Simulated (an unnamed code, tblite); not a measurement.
Forces on Cu(pzH)F (C₃H₄CuFN₂) at its PBE-D4/def2-SVP geometry. Charge 0, multiplicity 1.

The xTB rows come from tblite.

GFN1-xTB (tblite), largest force 1.95 eV/Å:

```xyz
11
positions Å, forces eV/Å
Cu   -0.905   -1.510   -1.792   -0.292   -0.547   -0.598
N    -0.265   -0.353   -0.496    0.513    1.438    1.208
C    -0.466    0.973   -0.328    0.225   -0.415    0.181
C     0.226    1.441    0.810    0.002   -0.477   -0.162
C     0.866    0.319    1.333   -0.354   -0.027   -0.510
N     0.545   -0.725    0.523    0.156    0.230    0.302
H    -1.098    1.519   -1.037    0.360   -0.242    0.427
H     0.257    2.462    1.201   -0.026   -0.581   -0.235
H     1.515    0.186    2.205   -0.369    0.078   -0.495
H     0.830   -1.703    0.594   -0.217    0.564   -0.114
F    -1.506   -2.609   -3.013    0.002   -0.020   -0.004
```

GFN2-xTB (tblite), largest force 1.39 eV/Å:

```
Cu -0.267 -0.346 -0.494
N 0.321 1.075 0.813
C 0.021 -0.343 -0.082
C 0.061 -0.362 -0.040
C -0.203 -0.005 -0.290
N -0.009 0.077 0.017
H 0.475 -0.330 0.561
H -0.048 -0.777 -0.333
H -0.498 0.142 -0.655
H -0.078 0.505 0.062
F 0.226 0.362 0.441
```

PBE-D4/def2-TZVP (unnamed code), largest force 0.39 eV/Å:

```
Cu 0.143 0.232 0.281
N -0.115 0.239 -0.086
C -0.001 0.067 0.026
C 0.017 -0.092 -0.010
C -0.018 0.058 -0.007
N 0.170 -0.092 0.213
H 0.210 -0.189 0.233
H -0.008 -0.344 -0.129
H -0.214 0.041 -0.288
H -0.081 0.277 -0.020
F -0.103 -0.197 -0.212
```

Wall times with 11 atoms in the input: PBE-D4/def2-TZVP single point in the unnamed code, 4.1 s on 4 threads, on Intel Xeon at 2.7 GHz. Each time covers all that its run computed. The hosts were shared, and the unnamed code was a development build.
